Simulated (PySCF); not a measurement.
An excited-state job on `BP[SiH2]/C=C/F`.

Method: TDDFT CAM-B3LYP/def2-SVPD, vertical, gas phase, core orbitals frozen in the response (PySCF 2.14.0, density-fitted response routines). Geometry: GFN2-xTB. A driver script takes a list of jobs; this job's settings line and coordinates (Å) are shown.

Input:
```
{"job": {"kind": "uv", "xc": "CAM-B3LYP", "basis": "def2-SVPD", "nstates": 8, "ntriplets": 3}, "charge": 0, "multiplicity": 1}
B     -2.293252     0.338640    -0.466396
P     -1.103976    -0.759709    -1.317279
Si     0.547025    -1.189667     0.119020
C      1.630440     0.343421     0.192335
C      1.480396     1.359091    -0.636319
F      2.254254     2.454908    -0.587527
H     -1.889173     1.335395    -0.004646
H     -3.439895     0.117259    -0.493968
H     -1.741800    -1.980748    -1.347196
H      1.282355    -2.328729    -0.440210
H      0.115976    -1.518484     1.487215
H      2.412495     0.402591     0.935923
H      0.740766     1.426518    -1.423478
```

Problem. Give the output.

Solution. 
```
coarse grid: 11936 points
cycle   1  E = -835.3415379377  dE =  5.197e-01  |g| = 4.749e-01  |ddm| = 4.584e+00
cycle   2  E = -835.3440803385  dE = -2.542e-03  |g| = 5.270e-01  |ddm| = 1.057e+00
cycle   3  E = -835.3931766713  dE = -4.910e-02  |g| = 5.393e-02  |ddm| = 4.819e-01
cycle   4  E = -835.3937851355  dE = -6.085e-04  |g| = 2.110e-02  |ddm| = 1.075e-01
cycle   5  E = -835.3939026096  dE = -1.175e-04  |g| = 7.571e-03  |ddm| = 4.402e-02
cycle   6  E = -835.3939161883  dE = -1.358e-05  |g| = 2.331e-03  |ddm| = 1.162e-02
cycle   7  E = -835.3939179321  dE = -1.744e-06  |g| = 6.715e-04  |ddm| = 4.264e-03
final grid: 106688 points
cycle   8  E = -835.5023233351  dE = -2.059e-05  |g| = 3.270e-03  |ddm| = 4.471e-02
cycle   9  E = -835.5023226566  dE =  6.785e-07  |g| = 4.074e-03  |ddm| = 7.528e-03
cycle  10  E = -835.5023254468  dE = -2.790e-06  |g| = 2.747e-04  |ddm| = 3.077e-03
cycle  11  E = -835.5023254615  dE = -1.473e-08  |g| = 1.209e-04  |ddm| = 5.598e-04
cycle  12  E = -835.5023254653  dE = -3.745e-09  |g| = 3.536e-05  |ddm| = 2.433e-04
cycle  13  E = -835.5023254656  dE = -3.326e-10  |g| = 1.046e-05  |ddm| = 5.842e-05
converged SCF energy = -835.5023254656

Static polarisability (au): isotropic 92.482, principal 78.877 96.170 102.398

Singlet excitations
state   eV       nm        f      main configurations
  1   4.8422    256.0   0.06906   H->L 0.88
  2   5.8757    211.0   0.07135   H-2->L 0.74, H-1->L 0.12
  3   5.9906    207.0   0.00339   H-1->L 0.56, H-3->L 0.27
  4   6.2345    198.9   0.00940   H-3->L 0.53, H-1->L 0.30
  5   6.6399    186.7   0.04772   H->L+1 0.81, H->L+2 0.11
  6   6.7216    184.5   0.00953   H->L+2 0.41, H->L+6 0.18, H->L+3 0.15
  7   7.0830    175.0   0.13324   H-1->L+1 0.52, H->L+3 0.28
  8   7.1243    174.0   0.15814   H-1->L+1 0.32, H->L+2 0.24, H->L+3 0.22

Triplet excitations (Tamm-Dancoff, eV): 3.6492 4.3619 5.2069
```

The SCF starts on a coarse grid where the log names one; the energy can jump when the final grid takes over, and dE then counts from the start density on the new grid. H and L stand for HOMO and LUMO; the number after each pair is its weight.

Problem. Give S1 in cm⁻¹ and kJ/mol.

Solution. 4.8422 eV × 8065.54 = 39055 cm⁻¹; × 96.485 = 467.2 kJ/mol.

Problem. How does the lowest singlet excitation compare with the HOMO–LUMO gap?

Solution. HOMO -8.82 eV and LUMO -0.81 eV give a gap of 8.01 eV; S1 at 4.84 eV lies 3.17 eV below it.

In short: HOMO -8.82 eV, LUMO -0.81 eV; lowest singlet 4.84 eV; lowest triplet 3.65 eV (Tamm–Dancoff); mean polarisability 92.5 au.

Hardware: one thread of an Arm Neoverse V2, shared host. Cost: 31 s.

One conformer stands for the species.
Labels such as C1 count atoms from 1, the log's own numbers from 0.
